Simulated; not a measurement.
Values are calculated unless marked as measured or tabulated.
No35+, configuration [Kr] 4d10 4f14 5s2 5p5.

Level of theory: scalar-relativistic Kohn-Sham, PBE, spin-polarised, spherical densities, finite nucleus; open shells are filled with parallel spins first (spin-orbit coupling, left out, can overturn this in heavy ions); Fermi nuclear charge, rms radius 5.9 fm (estimated from 0.836 A^(1/3) + 0.57 fm) (a radial shooting solver on a logarithmic mesh with Libxc functionals).

Energy parts (hartree):
| part | energy |
|---|---|
| total | -35973.0575 |
| kinetic | 44585.2036 |
| electron-nucleus | -90264.5354 |
| Hartree | 10230.8977 |
| exchange-correlation | -524.6234 |

Orbitals (lengths in bohr, moments of r in powers of bohr):
orbital,occ.,eigenvalue (hartree),<r^4>
1s up,1,-5552.047,1.106e-07
1s down,1,-5552.031,1.106e-07
2s up,1,-1115.369,0.00001430
2s down,1,-1115.360,0.00001430
2p up,3,-896.4831,0.00001471
2p down,3,-896.4703,0.00001471
3s up,1,-320.6608,0.0005008
3s down,1,-320.6505,0.0005008
3p up,3,-261.2080,0.0006533
3p down,3,-261.1969,0.0006532
3d up,5,-217.8279,0.0005115
3d down,5,-217.8171,0.0005115
4s up,1,-114.9237,0.009359
4s down,1,-114.9068,0.009355
4p up,3,-95.37678,0.01358
4p down,3,-95.35896,0.01357
4d up,5,-78.71116,0.01610
4d down,5,-78.69122,0.01607
4f up,7,-62.26979,0.01476
4f down,7,-62.24968,0.01471
5s up,1,-54.12322,0.1156
5s down,1,-54.03256,0.1155
5p up,3,-46.94447,0.1686
5p down,2,-46.84685,0.1687

The highest occupied level is 5p down at -1274.8 eV. Summed over all electrons, <r^2> = 5.797 bohr^2, which gives a Langevin (diamagnetic) susceptibility term of -4.59 x 10^-6 cm^3/mol. The electron density at the nucleus is 1.637e+07 e/bohr^3 (large components only). For comparison, the ionisation energy in NIST's Atomic Spectra Database is 1260 eV (theoretical). In exact Kohn-Sham theory the highest level is minus the ionisation energy, but local and semilocal functionals leave it too shallow, through self-interaction and a potential that decays too fast; potentials with the right tail come closer. The density falls to 0.001 e/bohr^3 at r = 1.28 bohr.

The run behind this took 0.26 s of wall time on one thread (processor not recorded).
